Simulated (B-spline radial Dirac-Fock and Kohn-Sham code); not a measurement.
# Elastic scattering of 12.8 keV electrons by the No atom

These are calculated numbers from a radial finite-basis atomic code; the model is relativistic (Dirac) partial waves in the static field of the Dirac-Fock atom with Furness-McCarthy exchange, without polarisation or absorption potentials.

Input of the calculation (task.json; shells as n, l, electrons):

```json
{"items": [{
  "Z": 102,
  "q": 0,
  "cfg": [[1, 0, 2], [2, 0, 2], [2, 1, 6], [3, 0, 2], [3, 1, 6], [3, 2, 10], [4, 0, 2], [4, 1, 6], [4, 2, 10], [4, 3, 14], [5, 0, 2], [5, 1, 6], [5, 2, 10], [5, 3, 14], [6, 0, 2], [6, 1, 6], [7, 0, 2]],
  "A": 259,
  "rrms": 5.8989,
  "do": "elastic",
  "energies": [[12800.0, 0]],
  "theta": [5, 10, 15, 20, 25, 30, 35, 40, 45, 50, 55, 60, 65, 70, 75, 80, 85, 90, 95, 100, 105, 110, 115, 120, 125, 130, 135, 140, 145, 150, 155, 160, 165, 170, 175]
}]}
```

Run with: `python xray2_run.py task.json out`

| θ (°) | dσ/dΩ (a₀²/sr) | Sherman function |
| --- | --- | --- |
| 5 | 23.7 | 0.000 |
| 10 | 3.14 | -0.002 |
| 15 | 0.996 | 0.001 |
| 20 | 0.429 | 0.010 |
| 25 | 0.218 | 0.021 |
| 30 | 0.128 | 0.022 |
| 35 | 0.0829 | 0.005 |
| 40 | 0.0577 | -0.029 |
| 45 | 0.0426 | -0.069 |
| 50 | 0.0331 | -0.097 |
| 55 | 0.0266 | -0.100 |
| 60 | 0.0220 | -0.072 |
| 65 | 0.0183 | -0.015 |
| 70 | 0.0153 | 0.062 |
| 75 | 0.0127 | 0.151 |
| 80 | 0.0105 | 0.242 |
| 85 | 0.00854 | 0.320 |
| 90 | 0.00690 | 0.371 |
| 95 | 0.00560 | 0.371 |
| 100 | 0.00466 | 0.293 |
| 105 | 0.00411 | 0.128 |
| 110 | 0.00394 | -0.091 |
| 115 | 0.00415 | -0.292 |
| 120 | 0.00471 | -0.420 |
| 125 | 0.00558 | -0.468 |
| 130 | 0.00671 | -0.460 |
| 135 | 0.00803 | -0.422 |
| 140 | 0.00947 | -0.371 |
| 145 | 0.0110 | -0.316 |
| 150 | 0.0124 | -0.263 |
| 155 | 0.0138 | -0.213 |
| 160 | 0.0150 | -0.165 |
| 165 | 0.0160 | -0.121 |
| 170 | 0.0168 | -0.079 |
| 175 | 0.0172 | -0.039 |

The total elastic cross section is 3.34 a₀², the first transport cross section 0.157 a₀² and the second, weighted with (3/2) sin²θ, 0.241 a₀². The mean deflection is ⟨1 − cos θ⟩ = 0.0470, and 1.4 % of the collisions scatter beyond 90°.

On this grid of angles the cross section has a minimum near 110°.

Phase shifts modulo π (rad) for κ = −1 to −5: -1.328, -0.184, -1.533, 0.603, -0.135.
